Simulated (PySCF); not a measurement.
In(H)2(Me)(HOMe) (C₂H₉InO), SMILES OC.[CH3][InH2] (of its parts, which are bonded in the computed structure), neutral, multiplicity 1.

Geometry optimised at PBE0-D3(BJ)/def2-SVP. The structure was generated by enumeration; whether it is a known compound was not checked. The def2 effective core potentials stand for the cores of In; spin–orbit coupling is left out.

The numbers are results of TDDFT-LC-ωPBE/def2-SVPD (PySCF), not measurements.

Vertical excitations. Gas-phase values at a fixed geometry.

Computed excitation energies, oscillator strengths and character:
```csv
state,energy (eV),λ (nm),f,main pairs
S1,6.21,199,0.018,"HOMO→LUMO+1 50 %, HOMO→LUMO 30 %"
S2,6.33,196,0.010,"HOMO−1→LUMO+1 45 %, HOMO−1→LUMO 38 %"
S3,7.31,170,0.053,"HOMO→LUMO 35 %, HOMO→LUMO+1 31 %, HOMO→LUMO+2 12 %, HOMO→LUMO+3 10 %"
S4,7.56,164,0.178,"HOMO−1→LUMO 39 %, HOMO−1→LUMO+1 34 %, HOMO−1→LUMO+3 6 %"
S5,7.81,159,0.063,"HOMO−1→LUMO+2 40 %, HOMO−1→LUMO+3 20 %, HOMO→LUMO+6 8 %"
S6,7.92,156,0.313,"HOMO−2→LUMO 26 %, HOMO→LUMO+2 19 %, HOMO→LUMO+3 13 %, HOMO→LUMO 12 %"
S7,7.99,155,0.259,"HOMO→LUMO+4 23 %, HOMO−2→LUMO 22 %, HOMO→LUMO+3 18 %, HOMO→LUMO+5 8 %"
S8,8.22,151,0.011,"HOMO→LUMO+2 29 %, HOMO−2→LUMO 21 %, HOMO→LUMO+4 20 %, HOMO→LUMO 9 %"
S9,8.38,148,0.196,"HOMO−1→LUMO+4 34 %, HOMO−1→LUMO+3 31 %, HOMO−1→LUMO 11 %"
S10,8.70,143,0.037,"HOMO→LUMO+3 30 %, HOMO→LUMO+6 16 %, HOMO→LUMO+4 13 %, HOMO→LUMO+8 11 %"
T1,5.75,216,0,"HOMO−1→LUMO+1 32 %, HOMO−1→LUMO 24 %, HOMO→LUMO+1 12 %, HOMO−1→LUMO+4 8 %"
T2,5.81,213,0,"HOMO→LUMO+1 36 %, HOMO→LUMO 20 %, HOMO−1→LUMO+1 11 %, HOMO−1→LUMO 9 %"
T3,6.61,188,0,"HOMO→LUMO+3 35 %, HOMO→LUMO+5 12 %, HOMO→LUMO+2 11 %, HOMO→LUMO+12 7 %"
T4,6.72,184,0,"HOMO−1→LUMO+4 25 %, HOMO−1→LUMO+5 15 %, HOMO−1→LUMO+3 11 %, HOMO−1→LUMO+13 9 %"
```
Triplets are in the Tamm–Dancoff approximation, which puts them higher than full response would, so one can lie above its singlet here.
